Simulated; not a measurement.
Basis sets compared for Nd(SMe)3 (C3H9NdS3). The state is a quartet with charge 0. Geometry PBE-D4/def2-SVP. The program on 4 threads of AMD EPYC 7R43 on a shared host; times are rough, and most runs start from earlier orbitals.

```xyz
16

Nd    0.114   -0.888   -0.852
S     1.826    0.831   -1.923
C     1.561    1.693   -0.328
H     0.791    1.215    0.348
H     1.186    2.723   -0.491
H     2.503    1.743    0.253
S     0.978   -3.268   -0.130
C     0.303   -2.751    1.492
H    -0.160   -1.719    1.498
H     1.100   -2.733    2.261
H    -0.506   -3.431    1.827
S    -1.965    0.125    0.446
C    -1.941    1.397   -0.877
H    -1.094    1.277   -1.612
H    -1.815    2.411   -0.448
H    -2.882    1.373   -1.461
```

In the def2 sets Nd takes a core potential; there is no spin–orbit coupling. With an open 4f shell the SCF may have ended on a state above the lowest.

```tsv
level	functions	energy (Eh)	HOMO (eV)	LUMO (eV)	wall time
PBE-D4/def2-SVP	219	-1874.6546	-5.21	-4.18	39 s
PBE0-D4/def2-SVP	219	-1874.7336	-6.39	-2.58	75 s
```

(1) Estimate the rows for PBE-D4/def2-TZVP (with forces), PBE0-D4/def2-TZVP.

## Answers

(1) 
```csv
level,functions,energy (Eh),HOMO (eV),LUMO (eV),wall time
PBE-D4/def2-TZVP (with forces),351,-1875.2237,-5.34,-4.25,1.8 min
PBE0-D4/def2-TZVP,351,-1875.2952,-6.50,-2.42,4 min
```
